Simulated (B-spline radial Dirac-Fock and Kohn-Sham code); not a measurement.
## Magnetic form factor of the 5d shell of Am²⁶⁺

System: Am²⁶⁺ in the configuration [Xe] 4f14 5d1.

Input file task.json (cfg lists n, l and occupation; rrms is the nuclear radius in fm):

```json
{"items": [{
  "Z": 95,
  "q": 26,
  "cfg": [[1, 0, 2], [2, 0, 2], [2, 1, 6], [3, 0, 2], [3, 1, 6], [3, 2, 10], [4, 0, 2], [4, 1, 6], [4, 2, 10], [4, 3, 14], [5, 0, 2], [5, 1, 6], [5, 2, 1]],
  "A": 243,
  "rrms": 5.9048,
  "do": ["scatter"],
  "s": [0.0, 0.08, 0.09, 0.11, 0.14, 0.17, 0.2, 0.24, 0.29, 0.35, 0.42, 0.51, 0.62, 0.74, 0.9, 1.08, 1.31, 1.57, 1.9, 2.29, 2.76, 3.33, 4.02],
  "pz": [0, 0.1, 0.2, 0.3, 0.4, 0.5, 0.6, 0.8, 1.0, 1.2, 1.4, 1.6, 1.8, 2.0, 2.5, 3.0, 4.0, 5.0, 7.0, 10.0, 15.0, 20.0, 30.0, 40.0, 60.0, 100.0],
  "hv_scatter": [1000, 2000, 10000, 17479.3, 20000, 30000, 200000, 1000000]
}]}
```

Launch: `python xray_run.py task.json out`

Level of theory: Dirac-Fock orbitals of the configuration average with a finite nucleus; a radial B-spline solver. ⟨j_K⟩ is the integral of the 5d radial density with the spherical Bessel function j_K(4πsr), s = sin θ/λ.

```csv
s (Å⁻¹),⟨j0⟩,⟨j2⟩,⟨j4⟩
0,1.0000,0.0000,0.0000
0.08,0.9735,0.0106,0.0000
0.09,0.9665,0.0133,0.0001
0.11,0.9503,0.0197,0.0001
0.14,0.9206,0.0313,0.0003
0.17,0.8847,0.0451,0.0007
0.2,0.8435,0.0607,0.0014
0.24,0.7813,0.0837,0.0027
0.29,0.6948,0.1144,0.0055
0.35,0.5831,0.1513,0.0109
0.42,0.4507,0.1903,0.0203
0.51,0.2916,0.2273,0.0375
0.62,0.1344,0.2448,0.0643
0.74,0.0237,0.2283,0.0953
0.9,-0.0316,0.1657,0.1268
1.08,-0.0147,0.0810,0.1351
1.31,0.0351,0.0076,0.1050
1.57,0.0567,-0.0108,0.0502
```

Radial moments of the shell: ⟨r²⟩ = 0.5690, ⟨r⁴⟩ = 0.4488, ⟨r⁶⟩ = 0.4500 in powers of bohr.

Values without a named source are computed, but for edge energies of neutral atoms, which are taken from tables.
